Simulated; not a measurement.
Method: the program with frozen-core CCSD(T)/cc-pVTZ // PBE-D3(BJ)/def2-TZVP.

Input:
```yaml
crystal:
  periodic: [false, false, false]
  atoms:
    - { symbol: N, position_ang: [0.786321, 1.940991, -0.786607] }
    - { symbol: Si, position_ang: [0.468275, 0.504438, -0.123671] }
    - { symbol: N, position_ang: [1.763388, -0.575656, 0.093987] }
    - { symbol: Si, position_ang: [-1.525586, -0.503891, 0.617915] }
    - { symbol: H, position_ang: [0.023748, 2.60272, -0.931619] }
    - { symbol: H, position_ang: [2.715537, -0.345315, -0.175018] }
    - { symbol: H, position_ang: [1.664707, -1.48193, 0.535428] }
    - { symbol: H, position_ang: [-2.361704, -0.878562, -0.563951] }
    - { symbol: H, position_ang: [-2.285408, 0.473042, 1.455078] }
    - { symbol: H, position_ang: [-1.249277, -1.735835, 1.424606] }
basis:
  gaussian: { orbitals: cc-pVTZ }
correlation:
  method: ccsd_t
```

Output:

```
Functional definition: HF
1227 factors; integrals over basis functions are off by at most 9.3e-4 eV
mean field evaluation 1: about -18778.3639 eV, gradient 5.1e1 eV
mean field evaluation 2: about -18778.5574 eV, gradient 5.1e1 eV
mean field evaluation 4: about -18784.5620 eV, gradient 5.7e0 eV
mean field evaluation 8: about -18784.6955 eV, gradient 5.0e-1 eV
mean field evaluation 16: about -18784.6977 eV, gradient 5.5e-6 eV
mean field -18784.69773532 eV, -690.3249090474 hartree, gradient 5.5e-6 eV, S^2 0.000000; 0 other end points of the search recorded, 0 dependent functions left out
12 core orbitals not correlated
reference -18784.69773532 eV, -690.3249090474 hartree; 12, 12 occupied and 188, 188 virtual orbitals, 1227 factors
second order -18.20928723 eV of doubles, -0.00000000 eV of singles
cycle   1  -18.59581966 eV  change   -3.9e-1 eV  update   1.2e-1
cycle   2  -19.10625737 eV  change   -5.1e-1 eV  update   4.0e-2
cycle   3  -19.27315522 eV  change   -1.7e-1 eV  update   2.4e-2
cycle   4  -19.26208196 eV  change    1.1e-2 eV  update   6.6e-3
cycle   5  -19.25832439 eV  change    3.8e-3 eV  update   3.4e-3
cycle   6  -19.25932826 eV  change   -1.0e-3 eV  update   1.1e-3
cycle   7  -19.25884464 eV  change    4.8e-4 eV  update   4.2e-4
cycle   8  -19.25875626 eV  change    8.8e-5 eV  update   1.6e-4
cycle   9  -19.25881659 eV  change   -6.0e-5 eV  update   6.6e-5
cycle  10  -19.25881728 eV  change   -6.8e-7 eV  update   2.9e-5
perturbative correction -0.84591504 eV, -0.0310868045 hartree
Total energy: -18804.80246764 eV, -691.0637443327 hartree
```

Cost: very roughly 3 core-minutes.
